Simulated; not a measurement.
Two isomers of CH5ClO2Si: A = `O[SiH2]C(O)Cl`, B = `OC(Cl)O[SiH3]`.

Isolated molecules relaxed with PBE0-D4/def2-TZVP; ΔE leaves out vibrations. CCSD(T)/CBS adds triple-zeta CCSD(T) − MP2 to the extrapolated MP2 energy (def2 sets, frozen cores). Functionals use def2-TZVPP. B3LYP here is the variant with VWN-RPA as its local correlation; programs differ in this. Each species was taken in one conformer, which may not be the lowest.

Q: Which is lower in electronic energy at CCSD(T)/CBS, and by how much? (Best estimate.)

A: The calculation gave: A, by 43.0 kJ/mol.

Q: Give E(B) − E(A) in kJ/mol with BLYP-D4, r2SCAN-D4, B3LYP, B3LYP-D4, CCSD(T)/def2-SVP, MP2/def2-TZVPP, ωB97M-V. (Estimate.)

A: the program gave: BLYP-D4 39.2, r2SCAN-D4 38.0, B3LYP 36.3, B3LYP-D4 38.0, CCSD(T)/def2-SVP 11.5, MP2/def2-TZVPP 40.5, ωB97M-V 38.5. None reverses the order clearly.

Q: Does the order hold for the free energy at 298.15 K (harmonic terms from PBE0-D4)? (Best estimate.)

A: Computed: Yes: G(B) − G(A) = +37.3 kJ/mol, for one conformer each. Modes under 60 cm⁻¹, often nearly free rotors, make the harmonic entropy too high.

Largest T1 diagnostic: 0.012.

At CCSD(T), def2-SVP lies −31.5 kJ/mol from the extrapolated value and def2-TZVPP −6.4 kJ/mol. Leaving LDA and LC-ωPBE aside and taking each functional with its dispersion term where it has one, the values, not all of them listed here, spread over 6.9 kJ/mol, from ωB97X-V to PBE-D4. LDA lies −5.8 kJ/mol from PBE without D4.

Wall times of runs on species here (10 atoms): BLYP-D4/def2-TZVPP single point (2 runs), 2 to 2.4 s each; CCSD(T)/def2-SVP single point (2 runs), 4.2 to 4.7 s each; B97M-V/def2-TZVPP single point (2 runs), 9.5 s each; CCSD(T)/def2-TZVPP single point (2 runs), 2.5 to 2.6 min each. They ran on 4 threads of Arm Neoverse V1. The hosts were shared, so the times are rough. The program was a development build.
